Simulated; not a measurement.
Start from `C=CC(O)F` and change one atom or group to get `OC(F)[SiH3]`.

PBE0-D4/def2-TZVP geometries, multiplicity 1. Each molecule was computed in one conformer, which needn't be the lowest.

```tsv
property	`C=CC(O)F`
HOMO–LUMO gap (ωB97M-V/def2-TZVPP) / eV	12.31
HOMO energy (B3LYP/def2-TZVPP) / eV	-8.09
HOMO energy (ωB97M-V/def2-TZVPP) / eV	-10.60
HOMO–LUMO gap (PBE/def2-TZVPP) / eV	5.68
LUMO energy (PBE/def2-TZVPP) / eV	-1.47
size of the dipole moment (ωB97M-V/def2-TZVPP) / D	2.10
```

Problem. Give the same properties after the change, and the shifts. (Estimate.)

Solution. The program gave:
```
                                          property  `OC(F)[SiH3]`  shift
           HOMO–LUMO gap (ωB97M-V/def2-TZVPP) / eV          12.86   0.55
               HOMO energy (B3LYP/def2-TZVPP) / eV          -8.30  -0.21
             HOMO energy (ωB97M-V/def2-TZVPP) / eV         -10.82  -0.22
               HOMO–LUMO gap (PBE/def2-TZVPP) / eV           6.59   0.91
                 LUMO energy (PBE/def2-TZVPP) / eV          -0.37   1.10
size of the dipole moment (ωB97M-V/def2-TZVPP) / D           1.75  -0.35
```

With PBE0 the HOMO falls by 0.19 eV and the LUMO rises by 0.90 eV, so the gap widens by about 1.09 eV. PBE moves the HOMO by 0.18 eV and ωB97M-V by -0.22 eV. Dipoles are sizes alone; their direction can turn.

B3LYP here is the variant with VWN-RPA as its local correlation; programs differ in this.

Positive LUMOs are unbound, so they and the gaps depend on the basis.

Wall-clock times of runs on species here (9 to 10 atoms): PBE0-D4/def2-TZVPP single point (2 runs), 1.6 to 3.3 s each on 2 to 4 threads; wB97M-V/def2-TZVPP single point (2 runs), 7 to 13 s each on 2 to 4 threads; PBE0-D4/def2-TZVP relaxation (2 runs), 18 to 28 s each on 2 to 4 threads; PBE0-D4/def2-TZVP vibrational analysis, 2.2 min on 2 threads. They ran on Arm Neoverse V1 or Arm Neoverse V2. The hosts were shared, so the times are rough. The program was a development build.
